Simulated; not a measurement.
Db IV, 102 electrons, occupied as [Rn] 5f14 6d2. All-electron calculation, scalar-relativistic Kohn-Sham, r2SCAN, spin-unpolarised, spherical densities, finite nucleus; meta-GGA in the generalised Kohn-Sham scheme; Fermi nuclear charge, rms radius 5.96 fm (estimated from 0.836 A^(1/3) + 0.57 fm). Program: a radial shooting solver on a logarithmic mesh with Libxc functionals.

Radial electron density D(r) = 4 pi r^2 rho(r):

r (bohr)  D(r) (e/bohr)
0.001058          48.89
0.001457          67.98
0.002007          91.33
0.002764          117.1
0.003806          141.3
0.005199          156.9
0.00716           158.8
0.009861          147.1
0.01358           136.7
0.01855           150.6
0.02555           191.5
0.03518           215.3
0.04845           187.6
0.06672           173.0
0.09115           209.0
0.1255            184.4
0.1729            139.8
0.2381            162.1
0.3252            107.2
0.4479            60.57
0.6168            59.47
0.8494            36.74
1.17              19.48
1.598             8.654
2.201             2.382
3.031            0.4490
4.174           0.05204
5.702          0.002289

D(r) has 5 maxima, at r = 0.00635, 0.0346, 0.0995, 0.236, 0.547 bohr, and minima at 0.0138, 0.0611, 0.170, 0.462 bohr, inside which lie 1.80, 10.60, 30.19, 62.87 electrons.

The run behind this needed 0.22 s (wall time) on one thread (processor not recorded).
